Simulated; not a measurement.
Results of a calculation; reference values are marked as such.
The chromium ion Cr3+, configuration [Ar] 3d3 (the NIST ground configuration).

Code: a radial shooting solver on a logarithmic mesh with Libxc functionals. Model: non-relativistic Kohn-Sham, exchange-only B88, spin-unpolarised, spherical densities, point nucleus.

Energy parts (eV):
part                  energy
total             -28337.079
kinetic            28337.079
electron-nucleus  -66556.399
Hartree            11147.700
exchange           -1265.459

Orbitals (lengths in bohr, moments of r in powers of bohr):
orbital  occ.  eigenvalue (eV)      <r>       <r^4>
1s          2        -5874.747  0.06419  0.00007805
2s          2        -697.2790   0.2961     0.01873
2p          6        -598.5582   0.2610     0.01432
3s          2        -109.9171   0.8959       1.368
3p          6         -82.1942   0.9416       1.853
3d          3         -38.1654    1.109       5.185

The highest occupied level is 3d at -38.165 eV. The electron density at the nucleus is 9327 e/bohr^3. The density falls to 0.001 e/bohr^3 at r = 2.80 bohr. For comparison, the ionisation energy in NIST's Atomic Spectra Database is 49.16 eV (semi-empirical). In exact Kohn-Sham theory the highest level is minus the ionisation energy, but local and semilocal functionals leave it too shallow, through self-interaction and a potential that decays too fast; potentials with the right tail come closer. Summed over all electrons, <r^2> = 13.42 bohr^2, which gives a Langevin (diamagnetic) susceptibility term of -10.6 x 10^-6 cm^3/mol.

Beside tabulated values, note that spin-unpolarised runs miss the spin-polarisation part of the exchange energy of open shells.

Time and hardware: the run behind this took 0.09 s on one thread (processor not recorded).
